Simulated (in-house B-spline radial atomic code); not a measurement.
## RPA and G0W0 on LDA exchange-only: the francium ion Fr⁴⁺

Configuration [Xe] 4f14 5d10 6s2 6p3, highest spin, mean-field start LDA exchange-only. Computed with a B-spline radial code for spherical atoms: all electrons, scalar-relativistic (spin-free one-electron X2C), finite nucleus, each spin shell either full or empty, empty states to l = 9 with an (l + 1/2)⁻⁴ tail; G0W0 by contour deformation at full frequency.

Without the two-electron picture change, the correlation of inner shells comes somewhat too large for so heavy an element.

Spin-orbit coupling, left out, splits p levels strongly here.

Command:
```bash
python run_gw.py task.json out
```
Settings (radii: box in bohr, nucleus in fm):
```
Z                        87
electrons                83
configuration            [Xe] 4f14 5d10 6s2 6p3
hamiltonian              x2c
method                   lda,
lmax                     9
rms_radius               5.6951
spin_polarised           True
box_radius               11.96
intervals                67
```

Cost of the run: 17 s on 1 thread of Arm Neoverse N1, with other jobs on the host.

Energies (hartree):

```tsv
term	value
mean-field total	-24238.63114
Hartree-Fock functional on these orbitals	-24255.04344
direct second order	-8.5504
second-order exchange	2.1115
SOSEX correction	1.9965
```

Task: What is the RPA correlation energy, and what remains with SOSEX?

Result: RPA gives -7.5562 hartree (-2.48 eV per electron); RPA + SOSEX gives -5.5596, and the second-order doubles -6.4389 hartree (no singles). RPA lacks exchange-type terms and so overcorrelates at short range.

Quasi-particle levels (eV):

```tsv
level	occupied	mean field	Σx - vxc	Σc	QP weight	G0W0
6p up	yes	-47.62	-6.33	?	?	?
6s down	yes	-62.90	-4.86	-2.58	0.946	-70.34
5d down	yes	-95.34	-13.11	1.35	0.890	-107.10
6p down	no	-44.33	5.35	-2.64	0.948	-41.62
```

G0W0 = mean field + (Σx - vxc) + Σc, with Σc (partial-wave tail included) taken at the quasi-particle energy. Only the outer levels were computed. Levels of low weight are left out.

Task: Where does G0W0 put 6p up?

Result: At -54.57 eV, with Σc = -0.62 eV and a quasi-particle weight of 0.942. The tabulated removal energy is 50 ± 1.9 eV (NIST, tabulated theory); the calculation leaves out spin-orbit coupling, Breit and QED terms, and what these don't explain is the method's own error.
